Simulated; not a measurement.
Reactions of H8N2O2Si2 (`N[SiH2][Si](N)(O)O`).

Calculated with an electronic-structure code (gas phase, PBE0-D4/def2-TZVP geometries, no zero-point term in ΔE). CBS: MP2 limit from def2 TZ/QZ plus the TZ coupled-cluster correction, frozen cores. This one scheme is used for every species. DFT in def2-TZVPP. Open shells (•) are unrestricted, without spin–orbit coupling. Elements past krypton have def2 core potentials. For Ge, Te outer-core shells are correlated without core-valence functions, which leaves a few kJ/mol of doubt a bond. Scalar relativity is left out up to krypton. One conformer a species, not always the lowest.

```
                                                                         reaction  PBE-D4 (kJ/mol)  MP2/CBS(def2) (kJ/mol)  CCSD(T)/CBS(def2) (kJ/mol)
                          `N[SiH2][Si](N)(O)O` + H₂O → `N[Si](O)(O)O` + `N[SiH3]`             -108                    -136                        -132
`N[SiH2][Si](N)(O)O` + `CN[Si](N)(F)F` → `CN([Si](N)(O)O)[Si](N)(F)F` + `N[SiH3]`              -64                     -90                         -84
                     `N[SiH2][Si](N)(O)O` + H₂Te → `N[Si](O)(O)[TeH]` + `N[SiH3]`              -69                     -95                         -81
                                   `N[SiH2][Si](N)(O)O` → `N[SiH](O)O` + `N[SiH]`              148                     150                         139
`N[SiH2][Si](N)(O)O` + `[NH2][GeH2][OH]` → `N[SiH2][O][GeH2][NH2]` + `N[SiH](O)O`             -123                    -157                        -150
                             `N[SiH2][Si](N)(O)O` + H₂ → `N[SiH](O)O` + `N[SiH3]`              -14                     -33                         -32
                                 `N[SiH2][Si](N)(O)O` → `N[SiH2]`• + `N[Si](O)O`•              307                     336                         335
                                       `N[SiH2][Si](N)(O)O` → `N[SiH2]O[SiH](N)O`             -120                    -152                        -146
                       `N[SiH2][Si](N)(O)O` + CH₃OH → `CO[Si](N)(O)O` + `N[SiH3]`             -108                    -140                        -135
                                    `N[SiH2][Si](N)(O)O` → `N[Si@H](O)[Si@H](N)O`               10                      12                          13
```

Largest T1 diagnostic: 0.015, for `N[SiH2]`•.

Wall-clock times of runs on species here (2 to 19 atoms): PBE-D4/def2-TZVPP single point (19 runs), 0.1 to 7.5 s each on 2 to 4 threads, plus one NVIDIA H100 GPU for 6 of the runs; PBE0-D4/def2-TZVPP single point (19 runs), 0.05 to 5.5 s each on 2 to 4 threads, plus one NVIDIA H100 GPU for 6 of the runs; PBE0-D4/def2-TZVP relaxation (19 runs), 0.15 to 78 s each on 2 to 4 threads, plus one NVIDIA H100 GPU for 6 of the runs; PBE0-D4/def2-TZVP vibrational analysis (12 runs), 0.15 s to 3.4 min each on 2 to 4 threads. They ran on various AMD EPYC and Arm Neoverse processors (where recorded). Some hosts and some GPUs were shared, so the times are rough. The program was a development build.
